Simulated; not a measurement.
Basis sets compared for mu-SMe-B2H5 (CH₈B₂S). Charge 0, multiplicity 1. Geometry B3LYP-D4/def2-SVP. The program on 4 threads of Intel Xeon on a shared host; times are rough, and most runs start from earlier orbitals.

```xyz
12

B     1.009   -0.082   -0.983
S    -0.838   -0.457   -0.595
C    -1.414    1.047    0.277
B     0.499   -1.182    0.584
H     1.612   -0.634    0.078
H     1.275    1.086   -0.863
H     1.392   -0.715   -1.931
H    -1.789    1.755   -0.474
H    -0.589    1.494    0.842
H    -2.227    0.757    0.956
H     0.626   -2.366    0.423
H     0.445   -0.703    1.687
```

B3LYP takes the VWN-RPA correlation.

Binding counts from free atoms (B doublet, S triplet, C triplet, H doublet) in the same basis, without a counterpoise term.

```csv
level,functions,energy (Eh),HOMO (eV),LUMO (eV),binding per atom (eV),wall time
HF/STO-3G,32,-483.9984,-9.84,9.68,3.72,0.25 s
HF/6-31G,56,-489.2996,-11.49,4.82,2.55,0.4 s
PBE-D4/def2-SVP,100,-490.3053,-7.41,-0.29,3.63,0.91 s
PBE-D4/def2-TZVP (with forces),178,-490.5483,-7.44,-0.63,3.62,1.8 s
r2SCAN-D4/def2-TZVP,178,-490.7769,-7.70,-0.32,3.60,2.2 s
B3LYP-D4/6-31G,56,-490.7807,-8.44,0.79,3.47,0.96 s
B3LYP-D4/def2-TZVP,178,-490.9117,-8.42,0.11,3.57,1.9 s
PBE0-D4/def2-SVP,100,-490.3701,-8.67,0.74,3.61,1.2 s
PBE0-D4/def2-TZVP,178,-490.6075,-8.65,0.37,3.59,2 s
```

(1) Estimate the rows for PBE-D4/def2-TZVPD, r2SCAN-D4/def2-TZVPD, PBE0-D4/def2-TZVPD.

Results:

(1) 
```csv
level,functions,energy (Eh),HOMO (eV),LUMO (eV),binding per atom (eV),wall time
PBE-D4/def2-TZVPD,229,-490.5489,-7.45,-0.84,3.62,2.5 s
r2SCAN-D4/def2-TZVPD,229,-490.7774,-7.71,-0.44,3.60,3.7 s
PBE0-D4/def2-TZVPD,229,-490.6080,-8.65,-0.07,3.59,3.3 s
```
